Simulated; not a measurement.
Species: the californium ion Cf4+. Configuration: [Xe] 4f14 5d10 5f8 6s1 6p6 6d1 (not the ground configuration). Method: Dirac Kohn-Sham, PBE, spin-unpolarised, spherical densities, finite nucleus; open shells fill j = l - 1/2 first; Fermi nuclear charge, rms radius 5.84 fm (estimated from 0.836 A^(1/3) + 0.57 fm); computed with a radial shooting solver on a logarithmic mesh with Libxc functionals.

Unscreened Slater integrals over Kohn-Sham orbitals (cm^-1). Large and small components are both included. Empty in this configuration: 6d5/2.

integral,value
"F0(6d3/2,6d3/2)",95679
"F2(6d3/2,6d3/2)",52064
"F0(6d3/2,5f7/2)",115610
"F2(6d3/2,5f7/2)",40805
"G3(6d3/2,5f7/2)",17120
"G5(6d3/2,5f7/2)",13204
"F0(6d3/2,5f5/2)",116020
"F2(6d3/2,5f5/2)",40074
"G1(6d3/2,5f5/2)",20160
"G3(6d3/2,5f5/2)",16238
"F0(6d3/2,6p3/2)",106440
"F2(6d3/2,6p3/2)",54868
"G1(6d3/2,6p3/2)",64861
"G3(6d3/2,6p3/2)",40969
"F0(6d3/2,6d5/2)",93900
"F2(6d3/2,6d5/2)",51053
"G2(6d3/2,6d5/2)",50920
"G4(6d3/2,6d5/2)",34518
"F0(5f7/2,5f7/2)",184210
"F2(5f7/2,5f7/2)",92510
"F4(5f7/2,5f7/2)",60725
"F6(5f7/2,5f7/2)",44699
"F0(5f7/2,5f5/2)",186250
"F2(5f7/2,5f5/2)",93535
"F4(5f7/2,5f5/2)",61415
"G2(5f7/2,5f5/2)",93391
"G4(5f7/2,5f5/2)",61337
"G6(5f7/2,5f5/2)",45161
"F0(5f7/2,6p3/2)",141500
"F2(5f7/2,6p3/2)",61163
"G2(5f7/2,6p3/2)",36603
"G4(5f7/2,6p3/2)",27780
"F0(5f7/2,6d5/2)",112050
"F2(5f7/2,6d5/2)",38128
"F4(5f7/2,6d5/2)",20367
"G1(5f7/2,6d5/2)",18656
"G3(5f7/2,6d5/2)",15171
"G5(5f7/2,6d5/2)",11791
"F0(5f5/2,5f5/2)",188370
"F2(5f5/2,5f5/2)",94659
"F4(5f5/2,5f5/2)",62189
"F0(5f5/2,6p3/2)",142290
"F2(5f5/2,6p3/2)",60539
"G2(5f5/2,6p3/2)",35047
"G4(5f5/2,6p3/2)",26782
"F0(5f5/2,6d5/2)",112430
"F2(5f5/2,6d5/2)",37412
"F4(5f5/2,6d5/2)",19760
"G1(5f5/2,6d5/2)",17375
"G3(5f5/2,6d5/2)",14360
"G5(5f5/2,6d5/2)",11219
"F0(6p3/2,6p3/2)",123750
"F2(6p3/2,6p3/2)",68181
"F0(6p3/2,6d5/2)",103780
"F2(6p3/2,6d5/2)",52426
"G1(6p3/2,6d5/2)",59751
"G3(6p3/2,6d5/2)",37854
"F0(6d5/2,6d5/2)",92250
"F2(6d5/2,6d5/2)",50262
"F4(6d5/2,6d5/2)",34071

Time and hardware: the run behind this took 0.2 s on one thread (processor not recorded).
